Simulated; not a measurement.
C3H8OSi can be A, `CC1OC[SiH2]1`, or B, `OC1([SiH3])CC1`.

Isolated molecules relaxed with PBE0-D4/def2-TZVP; ΔE leaves out vibrations. CCSD(T)/CBS is the MP2 limit (def2-TZVPP, def2-QZVPP) plus CCSD(T) − MP2 in def2-TZVPP, frozen cores. DFT in def2-TZVPP. Each species was taken in one conformer, which may not be the lowest.

A:

Z-matrix (Å, degrees):
```
C
C 1 1.505
H 1 1.094 2 110.6
H 1 1.093 2 110.3 3 119.4
H 1 1.092 2 111.4 3 -120.2
O 2 1.451 1 111.0 3 58.8
Si 2 1.899 1 122.7 3 161.7
H 2 1.100 1 110.0 3 -62.2
C 6 1.442 2 104.0 1 140.5
H 7 1.489 2 114.6 1 -15.5
H 7 1.490 2 120.6 1 117.6
H 9 1.092 6 110.4 2 -137.6
H 9 1.097 6 111.3 2 101.6
```

B:

```xyz
13

O    -1.605   -0.384    0.701
C    -0.364   -0.065    0.114
Si    1.032   -1.233    0.543
C    -0.485    0.481   -1.275
C    -0.098    1.394   -0.157
H    -1.551   -0.178    1.639
H     2.290   -0.750   -0.090
H     0.738   -2.611    0.071
H     1.215   -1.266    2.022
H    -1.498    0.558   -1.649
H     0.258    0.208   -2.014
H    -0.854    2.083    0.201
H     0.920    1.762   -0.106
```

**Question.** Which is lower in electronic energy at CCSD(T)/CBS, and by how much? (Best estimate.)

**Answer.** Computed: B, by 0.3 kcal/mol. So small a gap doesn't settle the order.

**Question.** Give E(B) − E(A) in kcal/mol with r2SCAN-D4, ωB97M-V, HF/def2-TZVPP, MP2/def2-TZVPP, PBE-D4, B2PLYP, CCSD(T)/def2-TZVPP. (An estimate is asked.)

**Answer.** The calculation gave: r2SCAN-D4 -0.6, ωB97M-V -0.4, HF/def2-TZVPP -1.6, MP2/def2-TZVPP -2.1, PBE-D4 0.4, B2PLYP 0.0, CCSD(T)/def2-TZVPP -0.5. The order is the other way round with PBE-D4.

Largest T1 diagnostic: 0.012.

From PBE to PBE0 (25 % exact exchange), in def2-TZVPP and without D4, E(B) − E(A) moves by −1.0 kcal/mol.

Wall times of runs on species here (13 atoms): PBE-D4/def2-TZVPP single point (2 runs), 1.8 to 2.9 s each; PBE0-D4/def2-TZVPP single point (2 runs), 2.2 to 3.1 s each; r2SCAN-D4/def2-TZVPP single point (2 runs), 3.1 to 5.5 s each; PBE0-D4/def2-TZVP relaxation (2 runs), 18 to 23 s each; MP2/def2-QZVPP single point (2 runs), 20 to 28 s each; CCSD(T)/def2-TZVPP single point (2 runs), 1.8 to 3.2 min each. They ran on 4 threads of Arm Neoverse V1 or Intel Xeon Platinum 8488C. The hosts were shared, so the times are rough. The program was a development build.
